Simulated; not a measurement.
`O[SiH2]OBF`. The species carries charge 0 and has multiplicity 1.

| atom | x (Å) | y (Å) | z (Å) |
| --- | --- | --- | --- |
| O1 | -1.337 | 1.228 | 0.199 |
| Si2 | -1.043 | -0.283 | -0.351 |
| O3 | 0.557 | -0.676 | -0.328 |
| B4 | 1.715 | -0.145 | 0.090 |
| F5 | 2.833 | -0.818 | -0.142 |
| H6 | -1.309 | 1.397 | 1.141 |
| H7 | -1.724 | -1.302 | 0.482 |
| H8 | -1.481 | -0.301 | -1.758 |
| H9 | 1.791 | 0.901 | 0.668 |

**Question.** List the harmonic frequencies (cm⁻¹, unscaled) at PBE0-D4/def2-TZVP. (Best estimate.)

**Answer.** The program gave: 52, 97, 101, 242, 321, 453, 641, 769, 815, 851, 907, 925, 953, 978, 1108, 1234, 1452, 2242, 2287, 2627, 3931.

**Question.** Is this a minimum?

**Answer.** Yes, all 21 modes are real.

**Question.** Give the ideal-gas thermochemistry at 298.15 K and 1 bar (rigid rotor, harmonic oscillator; point group C1, symmetry number 1).

**Answer.** Zero-point energy 137.5 kJ/mol; H(298) − E = 158.0 kJ/mol; entropy 348.2 J/(mol·K), of which translation 165.5, rotation 110.9, vibration 71.8; G(298) − E = 54.2 kJ/mol. Modes under 100 cm⁻¹ are hindered rotations or soft bends, so the harmonic entropy is rough.

Wall-clock times of runs on this molecule (9 atoms): PBE0-D4/def2-TZVP relaxation, 71 s; PBE0-D4/def2-TZVP vibrational analysis, 2.6 min. They ran on 2 threads of Arm Neoverse V1. The hosts were shared, and the program was a development build.
